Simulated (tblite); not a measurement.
Record of a relaxation.

C2H7BrGeSi.
Bonds: C1–C2 (double), C2–Br3, C2–Si4, Si4–Ge5. Hydrogens: H6, H7 on C1; H8, H9 on Si4; H10, H11, H12 on Ge5.

Computed with GFN2-xTB (tblite), gas phase: L-BFGS steps from a force-field or distance-geometry start until the largest atomic force falls under 0.01 eV/Å. 8 of its 148 geometries are shown.

Step 0: E = -422.8130 eV, largest atomic force 1.449 eV/Å
```
atom  x, y, z in Å  |  force x, y, z in eV/Å
C1     -1.541    1.314    0.006   -0.700   0.351   0.415
C2     -1.405    0.047    0.361   -0.340   0.527   0.031
Br3    -2.521   -0.715    1.719    0.022   0.059  -0.064
Si4    -0.108   -1.012   -0.422    0.693  -1.270  -0.082
Ge5     1.981   -0.121    0.012    0.138   0.095   0.010
H6     -2.316    1.933    0.470    0.430  -0.035  -0.323
H7     -0.914    1.763   -0.759   -0.182  -0.144   0.236
H8     -0.329   -1.073   -1.860   -0.189  -0.026  -0.173
H9     -0.168   -2.380    0.150   -0.140   0.264  -0.159
H10     2.214   -0.062    1.539    0.236   0.127  -0.678
H11     3.065   -1.006   -0.660   -0.286   0.597   0.419
H12     2.043    1.311   -0.582    0.318  -0.544   0.368
```

Step 21: E = -423.0299 eV, largest atomic force 0.037 eV/Å
```
atom  x, y, z in Å  |  force x, y, z in eV/Å
C1     -1.582    1.331    0.021    0.004  -0.005   0.005
C2     -1.415    0.058    0.336    0.003  -0.017  -0.022
Br3    -2.529   -0.725    1.689   -0.007  -0.009   0.007
Si4    -0.113   -1.086   -0.438    0.021   0.019   0.001
Ge5     1.979   -0.133    0.009   -0.032  -0.018  -0.004
H6     -2.318    1.970    0.480   -0.016   0.015  -0.004
H7     -0.959    1.774   -0.740   -0.001   0.026   0.006
H8     -0.406   -1.136   -1.875    0.006   0.002   0.006
H9     -0.271   -2.421    0.137   -0.003  -0.007   0.019
H10     2.336   -0.007    1.457    0.004  -0.003   0.002
H11     3.127   -0.886   -0.586    0.019  -0.008  -0.008
H12     2.154    1.260   -0.516    0.000   0.005  -0.008
```

Step 42: E = -423.0316 eV, largest atomic force 0.041 eV/Å
```
atom  x, y, z in Å  |  force x, y, z in eV/Å
C1     -1.598    1.342    0.031    0.000   0.012   0.002
C2     -1.427    0.065    0.326    0.006   0.012  -0.014
Br3    -2.572   -0.744    1.639   -0.012  -0.015  -0.002
Si4    -0.107   -1.074   -0.425    0.000  -0.041   0.001
Ge5     1.993   -0.137    0.002    0.007   0.004  -0.009
H6     -2.357    1.962    0.481    0.002  -0.002   0.001
H7     -0.961    1.815   -0.700    0.007  -0.014  -0.002
H8     -0.386   -1.164   -1.864   -0.007   0.016   0.031
H9     -0.262   -2.398    0.181    0.000   0.019  -0.005
H10     2.376   -0.014    1.444   -0.002   0.000  -0.003
H11     3.125   -0.904   -0.610   -0.003   0.000   0.001
H12     2.178    1.251   -0.532    0.002   0.008   0.000
```

Step 63: E = -423.0338 eV, largest atomic force 0.064 eV/Å
```
atom  x, y, z in Å  |  force x, y, z in eV/Å
C1     -1.597    1.347    0.059    0.014   0.009  -0.006
C2     -1.451    0.063    0.334    0.019   0.014  -0.029
Br3    -2.716   -0.791    1.499   -0.007  -0.005  -0.001
Si4    -0.098   -1.065   -0.378   -0.048  -0.037  -0.019
Ge5     2.011   -0.124   -0.026    0.042   0.004  -0.012
H6     -2.396    1.958    0.450    0.020  -0.011   0.013
H7     -0.891    1.837   -0.594   -0.005  -0.001   0.012
H8     -0.405   -1.191   -1.811    0.016  -0.015   0.041
H9     -0.226   -2.373    0.270    0.003   0.021  -0.015
H10     2.445   -0.010    1.403   -0.006   0.011   0.006
H11     3.115   -0.914   -0.666   -0.036   0.022   0.005
H12     2.210    1.261   -0.567   -0.012  -0.012   0.004
```

Step 84: E = -423.0751 eV, largest atomic force 0.053 eV/Å
```
atom  x, y, z in Å  |  force x, y, z in eV/Å
C1     -1.423    1.360    0.290   -0.019  -0.015  -0.003
C2     -1.499    0.045    0.198   -0.016   0.006   0.019
Br3    -3.182   -0.832    0.514    0.028   0.038  -0.009
Si4    -0.099   -1.157   -0.228    0.005   0.029  -0.024
Ge5     1.955   -0.052   -0.149   -0.008   0.033  -0.037
H6     -2.259    1.994    0.540   -0.008  -0.008  -0.013
H7     -0.481    1.855    0.102    0.001   0.003   0.033
H8     -0.396   -1.671   -1.571    0.003  -0.019   0.034
H9     -0.177   -2.245    0.747    0.000  -0.051   0.015
H10     2.586    0.157    1.193   -0.042  -0.015   0.024
H11     3.013   -0.781   -0.916    0.013   0.020  -0.018
H12     1.962    1.326   -0.746    0.044  -0.022  -0.019
```

Step 105: E = -423.0848 eV, largest atomic force 0.021 eV/Å
```
atom  x, y, z in Å  |  force x, y, z in eV/Å
C1     -1.405    1.350    0.377    0.009  -0.001  -0.008
C2     -1.501    0.052    0.153    0.000   0.002   0.000
Br3    -3.234   -0.777    0.163    0.003  -0.001   0.001
Si4    -0.093   -1.170   -0.182    0.000   0.014   0.004
Ge5     1.945   -0.034   -0.219    0.003  -0.017  -0.008
H6     -2.255    1.987    0.566    0.004   0.006   0.004
H7     -0.435    1.827    0.373   -0.015  -0.013   0.008
H8     -0.401   -1.828   -1.455    0.003   0.002  -0.006
H9     -0.147   -2.167    0.891   -0.002  -0.009   0.003
H10     2.571    0.184    1.125    0.001   0.008   0.004
H11     3.007   -0.760   -0.985   -0.006   0.000   0.010
H12     1.950    1.334   -0.833    0.001   0.009  -0.011
```

Step 126: E = -423.0867 eV, largest atomic force 0.026 eV/Å
```
atom  x, y, z in Å  |  force x, y, z in eV/Å
C1     -1.387    1.333    0.441    0.008   0.006  -0.009
C2     -1.497    0.049    0.151    0.001   0.008   0.000
Br3    -3.244   -0.739    0.038   -0.010  -0.014   0.000
Si4    -0.093   -1.177   -0.179   -0.019   0.011  -0.002
Ge5     1.935   -0.026   -0.234    0.003   0.001   0.014
H6     -2.232    1.980    0.616   -0.003   0.008   0.016
H7     -0.409    1.787    0.510    0.002  -0.003  -0.004
H8     -0.392   -1.819   -1.463   -0.004  -0.010  -0.004
H9     -0.162   -2.185    0.883    0.013  -0.004   0.002
H10     2.535    0.328    1.094   -0.022   0.002  -0.004
H11     3.018   -0.808   -0.906    0.023  -0.010  -0.007
H12     1.930    1.276   -0.977    0.008   0.006  -0.002
```

Step 147: E = -423.0915 eV, largest atomic force 0.009 eV/Å
```
atom  x, y, z in Å  |  force x, y, z in eV/Å
C1     -1.365    1.320    0.487    0.005  -0.007   0.003
C2     -1.493    0.041    0.185   -0.002   0.009   0.002
Br3    -3.241   -0.756    0.189    0.008  -0.001   0.001
Si4    -0.109   -1.167   -0.275   -0.003   0.005  -0.002
Ge5     1.926   -0.024   -0.238    0.001   0.002   0.008
H6     -2.193    1.962    0.744    0.001  -0.002  -0.004
H7     -0.384    1.775    0.486   -0.005  -0.002   0.001
H8     -0.434   -1.694   -1.604   -0.001  -0.004   0.001
H9     -0.160   -2.263    0.697   -0.003   0.002  -0.002
H10     2.323    0.564    1.084   -0.006   0.000  -0.006
H11     3.091   -0.891   -0.598    0.002  -0.002  -0.004
H12     2.041    1.133   -1.185    0.001   0.000   0.001
```

Q: Summarise the path.

A: The energy falls by 0.2785 eV from step 0 to step 147; nine tenths of that is first reached at step 80. It rises by more than 0.2 meV at step 79. The largest force goes from 1.449 to 0.009 eV/Å. Among the bonds Ge5–H11 changes most, from 1.553 to 1.496 Å; the atoms move by 0.764 Å rms after alignment.

Q: Follow the three bonds and two angles with the largest change from start to end.

A: 
| step | E above end (eV) | largest force (eV/Å) | Ge5–H11 (Å) | Ge5–H12 (Å) | Ge5–H10 (Å) | Si4–Ge5–H12 (°) | H10–Ge5–H11 (°) |
| --- | --- | --- | --- | --- | --- | --- | --- |
| 0 | 0.2785 | 1.449 | 1.553 | 1.551 | 1.547 | 108.7 | 110.1 |
| 6 | 0.0929 | 0.352 | 1.486 | 1.488 | 1.486 | 113.3 | 106.4 |
| 13 | 0.0644 | 0.113 | 1.495 | 1.498 | 1.496 | 115.1 | 104.1 |
| 19 | 0.0619 | 0.034 | 1.497 | 1.500 | 1.498 | 114.8 | 104.1 |
| 26 | 0.0611 | 0.044 | 1.499 | 1.500 | 1.498 | 114.4 | 104.0 |
| 32 | 0.0608 | 0.017 | 1.498 | 1.499 | 1.498 | 114.1 | 104.1 |
| 38 | 0.0603 | 0.042 | 1.497 | 1.499 | 1.498 | 114.4 | 104.1 |
| 45 | 0.0596 | 0.028 | 1.498 | 1.500 | 1.498 | 115.0 | 103.9 |
| 51 | 0.0591 | 0.030 | 1.498 | 1.500 | 1.497 | 115.6 | 103.9 |
| 58 | 0.0584 | 0.034 | 1.497 | 1.499 | 1.498 | 115.8 | 104.1 |
| 64 | 0.0574 | 0.063 | 1.500 | 1.500 | 1.497 | 115.9 | 103.3 |
| 70 | 0.0513 | 0.108 | 1.499 | 1.502 | 1.501 | 116.2 | 104.5 |
| 77 | 0.0340 | 0.243 | 1.498 | 1.491 | 1.504 | 115.4 | 104.7 |
| 83 | 0.0171 | 0.095 | 1.496 | 1.502 | 1.497 | 115.2 | 103.3 |
| 89 | 0.0100 | 0.117 | 1.494 | 1.497 | 1.502 | 116.0 | 103.6 |
| 96 | 0.0077 | 0.032 | 1.497 | 1.499 | 1.498 | 117.2 | 103.5 |
| 102 | 0.0069 | 0.020 | 1.497 | 1.500 | 1.498 | 117.1 | 103.6 |
| 109 | 0.0066 | 0.014 | 1.497 | 1.500 | 1.499 | 117.0 | 103.4 |
| 115 | 0.0060 | 0.033 | 1.496 | 1.498 | 1.499 | 116.4 | 103.6 |
| 121 | 0.0053 | 0.036 | 1.499 | 1.501 | 1.498 | 115.9 | 103.8 |
| 128 | 0.0046 | 0.032 | 1.496 | 1.500 | 1.500 | 116.0 | 103.2 |
| 134 | 0.0023 | 0.076 | 1.502 | 1.502 | 1.504 | 115.2 | 103.7 |
| 141 | 0.0007 | 0.032 | 1.497 | 1.500 | 1.498 | 115.3 | 103.7 |
| 147 | 0.0000 | 0.009 | 1.496 | 1.500 | 1.500 | 115.8 | 103.5 |

The cost below is that of the whole relaxation. The run took 1.5 s of wall time on one thread, Arm Neoverse N1 (aarch64), no GPU (shared host).
